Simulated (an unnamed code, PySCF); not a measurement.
Energy difference R1 → P1, each structure at its B3LYP-D3(BJ)/def2-TZVP stationary point, reached from a drawn start; harmonic modes at that level show minima.
R1, CH3O (SMILES C[O]) (charge 0, multiplicity 2, Z-matrix in Å and degrees):
```
C
O 1 1.3625
H 1 1.0991 2 113.34
H 1 1.0991 3 111.55 2 -129.36
H 1 1.1082 3 106.28 4 -115.42
```
P1, CH3O (SMILES [CH2]O) (charge 0, multiplicity 2):
```xyz
5

C     -0.44989     0.01649     0.07709
O      0.79330    -0.54414     0.03243
H     -1.24845    -0.68259    -0.11486
H     -0.55913     1.07198    -0.13598
H      1.46427     0.13826     0.14132
```

P less R. No zero-point or thermal terms; open shells are unrestricted.

Correlated levels freeze the cores.

Programs: unnamed code (Gaussian basis) for Hartree–Fock, density functionals and correlated methods; PySCF for M06-2X and the D3/D4 terms. No computed number here is a measurement.

Q: One of these levels gives -36.3 kJ/mol for the reaction energy. Which?
A. MP2/aug-cc-pVQZ
B. M06-2X/def2-TZVPPD
C. BLYP-D4/def2-TZVPPD

A: B, M06-2X/def2-TZVPPD. The others give -30.9 (BLYP-D4/def2-TZVPPD), -62.0 (MP2/aug-cc-pVQZ)

The unnamed code is a quantum-chemistry and plane-wave program.
